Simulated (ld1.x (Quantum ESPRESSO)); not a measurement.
Lu PAW: all-electron and pseudo phase curves

```
Element                 : Lu (Z = 71)
Generator               : ld1.x (Quantum ESPRESSO) 7.5
Type                    : PAW
Functional              : PBE
Relativity              : scalar-relativistic
Frozen core             : [Kr] 4d10
Valence charge          : 25
Reference configuration : 4f14 5s2 5p6 5d1 6s2 6p0
Partial waves           : 5s (bound): rcut 1.60, rcutus 2.15 bohr; 6s (bound): rcut 1.60, rcutus 2.15 bohr; 5p (bound): rcut 2.60, rcutus 2.75 bohr; 6p (bound, empty): rcut 2.60, rcutus 2.75 bohr; 5d (bound): rcut 2.70, rcutus 3.15 bohr; 5d channel at 2.5 Ry: rcut 2.70, rcutus 3.15 bohr; 4f (bound): rcut 0.85, rcutus 1.00 bohr; 4f channel at 1.05 Ry: rcut 0.85, rcutus 1.00 bohr
Local potential         : all-electron potential smoothed inside 1.90 bohr (lloc = -1)
Core correction         : a·sin(br)/r model core, default radius (ld1.x builds one for every PAW set, though the input has nlcc=.false.)
Augmentation charge     : BESSEL, radius 0.90 bohr
```

The phase is arctan(r·u′/u) with u = r·R(r), unwrapped; energies in Ry, scanned from -6 to 5 Ry. A pole is an energy at which the radial function vanishes at the test radius. The pseudo phase is shifted by a multiple of π to meet the all-electron one at the reference energy, and phase errors are pseudo minus all-electron; the curves can meet again beyond the range given. Levels narrower than the energy grid can be missing from the lists of poles.

```csv
channel,radius (bohr),reference energy (Ry),"poles, all-electron","poles, pseudo",unbroken range about the reference energy with phases within 0.05 rad,phase error 1 Ry above the reference energy (rad)
s,3.38,-0.34,"-4.49, 0.85","-4.49, 0.85",below 3.0,+0.000
p,3.38,-0.10,"-2.30, 1.90","-2.30, -1.50, 1.48",-1.2 to 0.3,-0.064
d,3.38,-0.13,"0.25, 3.85","0.24, 3.81",the whole range,-0.004
f,3.38,-0.71,"-0.71, 2.59","-0.71, 2.59",below 4.4,+0.000
```

The ghost test of this file was not conclusive. Its overlap operator is not positive definite in a basis up to 400 Ry (lowest eigenvalue p -0.83), so the file is unfit for use: the generalised eigenproblem breaks down once the basis is large enough, and its test numbers describe a broken file.

Phases in the s channel:

| E (Ry) | all-electron | pseudo |
| --- | --- | --- |
| -6.00 | 1.442 | 1.442 |
| -5.48 | 1.435 | 1.435 |
| -4.96 | 1.426 | 1.426 |
| -4.44 | -1.706 | -1.706 |
| -3.92 | -1.734 | -1.734 |
| -3.40 | -1.750 | -1.750 |
| -2.88 | -1.770 | -1.770 |
| -2.36 | -1.800 | -1.800 |
| -1.84 | -1.848 | -1.848 |
| -1.32 | -1.942 | -1.942 |
| -0.80 | -2.224 | -2.224 |
| -0.28 | -3.737 | -3.737 |
| 0.24 | -4.520 | -4.520 |
| 0.76 | -4.693 | -4.693 |
| 1.28 | -4.784 | -4.784 |
| 1.80 | -4.867 | -4.865 |
| 2.32 | -4.990 | -4.985 |
| 2.84 | -5.326 | -5.296 |
| 3.36 | -6.809 | -6.700 |
| 3.88 | -7.519 | -7.492 |
| 4.40 | -7.687 | -7.674 |
| 4.92 | -7.761 | -7.752 |

Timing: the run behind this took 4.8 s (wall time) on one thread (processor not recorded).
